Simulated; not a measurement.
Reactions of `N[SiH2][SbH][OH]`.

Gas-phase electronic energies from the program, PBE0-D4/def2-TZVP geometries. CCSD(T)/CBS adds triple-zeta CCSD(T) − MP2 to the extrapolated MP2 energy (def2 sets, frozen cores). This one scheme is used for every species. Functionals use def2-TZVPP. B3LYP here is the variant with VWN-RPA as its local correlation; programs differ in this. Elements past krypton have def2 core potentials. For Sb, Se outer-core shells are correlated without core-valence functions, which leaves a few kJ/mol of doubt a bond. Scalar relativity is left out up to krypton. One conformer a species, not always the lowest. Close contacts that the SMILES don't draw, and that count in the energies: S···Al 2.50 Å in `N[SiH2][AlH][SiH2]S`.

```csv
reaction,B3LYP-D4 (kJ/mol),CCSD(T)/CBS(def2) (kJ/mol)
`N[SiH2][SbH][OH]` + `O[SiH2][SiH3]` → `N[SiH2]O[SiH2][SiH3]` + `[OH][SbH2]`,-110,-105
`N[SiH2][SbH][OH]` + `N[SiH](Cl)Cl` → `N[SiH2][Si](N)(Cl)Cl` + `[OH][SbH2]`,24,32
`N[SiH2][SbH][OH]` + `[AlH2][SH]` → `N[SiH2][S][AlH2]` + `[OH][SbH2]`,-46,-47
`N[SiH2][SbH][OH]` + `N[SiH](O)S[SiH3]` → `N[SiH2]S[SiH](N)O` + `[OH][SbH][SiH3]`,-32,-29
`N[SiH2][SbH][OH]` + `CC(O)F` → `CC(F)[SiH2]N` + `[OH][SbH][OH]`,-17,-20
`N[SiH2][SbH][OH]` + `C[SiH2]O` → `C[SiH2]O[SiH2]N` + `[OH][SbH2]`,-106,-103
`N[SiH2][SbH][OH]` + `[AlH2][SiH2]S` → `N[SiH2][AlH][SiH2]S` + `[OH][SbH2]`,11,12
`N[SiH2][SbH][OH]` + `[SiH3][SeH]` → `N[SiH2][Se][SiH3]` + `[OH][SbH2]`,-50,-52
```

Largest T1 diagnostic: 0.015, for `[OH][SbH][OH]`.

Wall times of runs on species here (5 to 14 atoms): PBE0-D4/def2-TZVPP single point (20 runs), 1.1 to 15 s each on 2 to 4 threads, plus one NVIDIA H100 GPU for 3 of the runs; PBE0-D4/def2-TZVP vibrational analysis (13 runs), 27 s to 3.9 min each on 2 to 4 threads. They ran on various AMD EPYC, Arm Neoverse and Intel Xeon processors (where recorded). Some hosts and some GPUs were shared with other jobs. The program was a development build.
